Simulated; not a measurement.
A set of 12 reactions (hydrolysis), with CCSD(T)/CBS values in kJ/mol:

```json
{"reaction": "`CC(O)(F)CF` + H₂O → `OC(O)(F)CF` + CH₄", "ΔE": "3.4"}
{"reaction": "`C[SiH]([SiH3])[SeH]` + H₂O → `O[SiH]([SiH3])[SeH]` + CH₄", "ΔE": "-91.4"}
{"reaction": "`[CH3][AlH][SiH2]C` + H₂O → `[CH3][AlH][OH]` + `C[SiH3]`", "ΔE": "-145.9"}
{"reaction": "`[SiH3][SiH2]CC=S` + H₂O → `OC[SiH2][SiH3]` + `C=S`", "ΔE": "110.0"}
{"reaction": "`B[SiH2][SiH2]CF` + H₂O → `O[SiH2][SiH2]CF` + BH₃", "ΔE": "-69.1"}
{"reaction": "`[Cl][Hf]([Cl])([Cl])[I]` + H₂O → `[OH][Hf]([Cl])([Cl])[I]` + HCl", "ΔE": "20.2"}
{"reaction": "`C[O][GaH][SeH]` + H₂O → `C[O][GaH][OH]` + H₂Se", "ΔE": "47.4"}
{"reaction": "`FCSC[SiH3]` + H₂O → `OCSC[SiH3]` + H–F", "ΔE": "-6.8"}
{"reaction": "`CC(O)(F)CF` + H₂O → `CC(O)(F)CO` + H–F", "ΔE": "-3.7"}
{"reaction": "`[Li][S]C` + H₂O → `[Li][OH]` + CH₃SH", "ΔE": "0.8"}
{"reaction": "`[GaH2][NH]B1CS1` + H₂O → `OB1CS1` + `[NH2][GaH2]`", "ΔE": "3.4"}
{"reaction": "`[BH2][SnH2][CH2]Cl` + H₂O → `[BH2][SnH2][OH]` + `CCl`", "ΔE": "-23.5"}
```

Isolated molecules relaxed with PBE0-D4/def2-TZVP; ΔE leaves out vibrations. CBS: MP2 limit from def2 TZ/QZ plus the TZ coupled-cluster correction, frozen cores. This one scheme is used for every species. Functionals use def2-TZVPP. B3LYP here is the variant with VWN-RPA as its local correlation; programs differ in this. def2 core potentials past Kr. For Ga, Hf, I, Li, Se, Sn outer-core shells are correlated without core-valence functions, which leaves a few kJ/mol of doubt a bond. Scalar relativity is left out up to krypton. One conformer a species, not always the lowest. Close contacts that the SMILES don't draw, and that count in the energies: F···B 1.84 Å in `B[SiH2][SiH2]CF`; Cl···B 2.10 Å in `[BH2][SnH2][CH2]Cl`.

Task: Give the mean, mean absolute and largest difference (level minus CCSD(T)/CBS, kJ/mol) for: PBE-D4, PBE0-D4, ωB97X-V, PBE, r2SCAN, PBE0, B3LYP, HF/def2-TZVPP, MP2/def2-TZVPP, SCS-MP2/def2-TZVPP, MP2/def2-QZVPP, SCS-MP2/def2-QZVPP, MP2/CBS(def2), CCSD/CBS(def2). (An estimate is asked.)

Result: the program gave:
| level | mean | mean absolute | largest |
| --- | --- | --- | --- |
| PBE-D4 | 3.2 | 7.5 | 25.4 |
| PBE0-D4 | 2.9 | 5.1 | 14.2 |
| ωB97X-V | -5.6 | 7.3 | -13.5 |
| PBE | 0.2 | 8.1 | 20.0 |
| r2SCAN | -2.8 | 6.1 | -15.0 |
| PBE0 | 0.2 | 5.0 | -12.3 |
| B3LYP | -10.1 | 13.1 | -25.3 |
| HF/def2-TZVPP | -17.8 | 22.3 | -70.9 |
| MP2/def2-TZVPP | -1.6 | 4.6 | -11.2 |
| SCS-MP2/def2-TZVPP | -6.6 | 6.6 | -18.5 |
| MP2/def2-QZVPP | 0.0 | 4.8 | 12.9 |
| SCS-MP2/def2-QZVPP | -5.1 | 5.1 | -18.6 |
| MP2/CBS(def2) | 1.3 | 5.4 | 15.3 |
| CCSD/CBS(def2) | -2.5 | 2.9 | -10.5 |

The largest T1 diagnostic in the set is 0.016, for `C=S` (customary mark 0.02).

CCSD(T)/CBS is a level of theory with its own doubt, and the functionals carry their triple-zeta basis error, so these figures describe this set and don't rank the functionals.

Wall-clock times of runs on species here (2 to 13 atoms): PBE-D4/def2-TZVPP single point (34 runs), 0.2 to 4.4 s each on 2 to 4 threads, plus one NVIDIA H100 GPU for one of the runs; wB97X-V/def2-TZVPP single point (34 runs), 0.4 to 15 s each on 2 to 4 threads, plus one NVIDIA H100 GPU for one of the runs; MP2/def2-QZVPP single point (20 runs), 6.5 to 52 s each on 2 to 4 threads, plus one NVIDIA H100 GPU for 2 of the runs; PBE0-D4/def2-TZVP vibrational analysis (26 runs), 0.8 s to 3.3 min each on 2 to 4 threads, plus one NVIDIA H100 GPU for 2 of the runs. They ran on various AMD EPYC, Arm Neoverse and Intel Xeon processors (where recorded). Some hosts and some GPUs were shared, so the times are rough. The program was a development build.
